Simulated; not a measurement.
`CC(C)I` + `[F][Ga]([F])[SeH]` → `C[Se][Ga]([F])[F]` + `CCI` at 600 K and 1 bar (substitution at a C–C bond).

Program: an electronic-structure code. Geometries: PBE0-D4/def2-TZVP. ΔE: electronic, gas phase. CCSD(T)/CBS adds triple-zeta CCSD(T) − MP2 to the extrapolated MP2 energy (def2 sets, frozen cores). Elements past krypton have def2 core potentials. For Ga, I, Se outer-core shells are correlated without core-valence functions, which leaves a few kJ/mol of doubt a bond. Scalar relativity is left out up to krypton. Each species was taken in one conformer, which may not be the lowest.

```
            species  CCSD(T)/CBS energy (Eh)  H − E (kJ/mol)  S (J/(mol·K))
           `CC(C)I`               -415.82387           297.8          400.2
`[F][Ga]([F])[SeH]`              -4524.95394            78.3          404.3
`C[Se][Ga]([F])[F]`              -4564.21286           171.1          481.7
              `CCI`               -376.55933           211.0          351.0
```

H − E and S are ideal-gas, rigid-rotor, harmonic terms from PBE0-D4/def2-TZVP, for one conformer and one mirror image of each species. 1 Eh = 2625.50 kJ/mol, R = 8.31446 J/(mol·K).

**Question.** By hand: ΔE, ΔH, ΔS and ΔG.

**Answer.** ΔE = (-4564.21286) + (-376.55933) − (-415.82387) − (-4524.95394) = 0.00562 Eh = 14.8 kJ/mol. Δ(H − E) = 171.1 + 211.0 − 297.8 − 78.3 = 6.0, so ΔH = 20.8 kJ/mol. ΔS = 481.7 + 351.0 − 400.2 − 404.3 = 28.2 J/(mol·K). ΔG = 20.8 − 600 × (28.2)/1000 = 3.9 kJ/mol.

**Question.** By hand: the equilibrium constant, and the temperature at which ΔG would vanish if ΔH and ΔS stayed fixed.

**Answer.** log₁₀ K = −ΔG/(RT ln 10) = -0.3. ΔG = 0 at ΔH/ΔS = 738 K.

TΔS isn't small against ΔH here. The sign of ΔG lies within the doubt. A doubt of 5 kJ/mol in ΔE shifts log₁₀ K by 0.4 here. Other conformers and mirror images would add mixing entropy, several J/(mol·K) or more a flexible species. Modes under 60 cm⁻¹, often nearly free rotors, make the harmonic entropy too high. These are equilibria of isolated gas molecules and say nothing of rates. Largest T1 diagnostic: 0.013 (customary marks: 0.02 for closed shells, 0.045 for open ones).

Wall times of runs on species here (5 to 11 atoms): PBE0-D4/def2-TZVP relaxation (4 runs), 8.5 to 43 s each; PBE0-D4/def2-TZVP vibrational analysis (4 runs), 51 s to 3 min each. They ran on 2 to 4 threads of various AMD EPYC and Arm Neoverse processors. The hosts were shared, and the program was a development build.
